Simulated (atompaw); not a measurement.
# ytterbium (Yb): PAW (atompaw) pseudisation with PBE, scalar-relativistic reference atom.

- Element: ytterbium
- Generator: atompaw 4.2.0.5
- Type: PAW
- Functional: PBE
- Relativity: scalar-relativistic
- Frozen core: [Kr] 4d10 4f13
- Valence charge: 11
- Reference configuration: 5s2 5p6 5d1 6s2 6p0
- Partial waves: 5s (bound): rc 1.55 bohr; 6s (bound): rc 3.00 bohr; 5p (bound): rc 2.35 bohr; 6p (bound, empty): rc 3.00 bohr; 5d (bound): rc 3.00 bohr; 5d channel at 0.6 Ry: rc 3.00 bohr
- Local potential: bessel scheme, radius 2.90 bohr
- Core correction: smooth core density matched at 1.85 bohr
- Augmentation charge: besselshape compensation charge, radius 2.75 bohr; PAW radius 3.00 bohr; waves and projectors: custom polynom2 7 10 vanderbiltortho

(1) Estimate the cutoffs (Ry, on a coarse ladder) from which the occupation-weighted sum of valence levels, in a spherical-Bessel basis at the reference potential, stays within 10 and 1 mRy of its value at 400 Ry.

(2) Does the potential have ghost states?

(3) Is the overlap operator S = 1 + Σ q|β⟩⟨β| positive definite (Bessel basis up to 400 Ry)?

Results:

(1) 21 Ry and 35 Ry.

(2) No extra level below or beside the all-electron valence levels (s, p, d, f tested).

(3) Yes: its lowest eigenvalue is 0.40 (s channel).

The atompaw run behind this needed 12 s of wall time on one thread (processor not recorded).
